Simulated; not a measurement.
Reactions of C₅H₈ (`C=C=C(C)C`).

Program: an electronic-structure code. Geometries: PBE0-D4/def2-TZVP. ΔE: electronic, gas phase. CCSD(T)/CBS is the MP2 limit (def2-TZVPP, def2-QZVPP) plus CCSD(T) − MP2 in def2-TZVPP, frozen cores. This one scheme is used for every species, atoms too. Functionals use def2-TZVPP. No spin–orbit coupling; open shells (•) take unrestricted orbitals. Spin–orbit coupling would lower the free atoms: a little for C. def2 core potentials past Kr. For Br, I, Se, Zr outer-core shells are correlated without core-valence functions, so the limit isn't a true one: a few kJ/mol of doubt a bond, and 10 to 20 or more in all where bonds break to atoms. Scalar relativity is left out up to krypton. Each species was taken in one conformer, which may not be the lowest.

| reaction | CCSD(T)/CBS(def2) (kcal/mol) |
| --- | --- |
| `C=C=C(C)C` → `CC#CCC` | -1.0 |
| `C=C=C(C)C` + `O[SiH2][SeH]` → `C[Se][SiH2]O` + `C=C=CC` | 5.0 |
| `C=C=C(C)C` → `C=C1CCC1` | -2.6 |
| `C=C=C(C)C` + HI → `C=C=C(C)I` + CH₄ | ? |
| `C=C=C(C)C` → `C1C[C@H]2C[C@@H]12` | 4.9 |
| `C=C=C(C)C` + H–F → `C=C=C(C)F` + CH₄ | 12.1 |
| `C=C=C(C)C` → `CC=C1CC1` | 7.4 |
| `C=C=C(C)C` + `[OH][Zr]([F])([F])[Br]` → `C[O][Zr]([F])([F])[Br]` + `C=C=CC` | 12.9 |
| `C=C=C(C)C` → `C=C=CC` + `[CH2]` (triplet) | ? |
| `C=C=C(C)C` → 5 C• + 8 H• | ? |

Question: Fill in the missing values. (An estimate is asked.)

Answer: the program gave: `C=C=C(C)C` + HI → `C=C=C(C)I` + CH₄: -0.5 kcal/mol; `C=C=C(C)C` → `C=C=CC` + `[CH2]` (triplet): +106.8 kcal/mol; `C=C=C(C)C` → 5 C• + 8 H•: +1294.6 kcal/mol.

Largest T1 diagnostic: 0.015, for `[OH][Zr]([F])([F])[Br]`.

Wall times of runs on species here (2 to 13 atoms): PBE0-D4/def2-TZVPP single point (16 runs), 0.15 to 10 s each on 2 to 4 threads; PBE0-D4/def2-TZVP vibrational analysis (13 runs), 1.2 s to 2.9 min each on 2 to 4 threads, plus one NVIDIA H100 GPU for one of the runs. They ran on various AMD EPYC, Arm Neoverse and Intel Xeon processors (where recorded). Some hosts and some GPUs were shared with other jobs. The program was a development build.
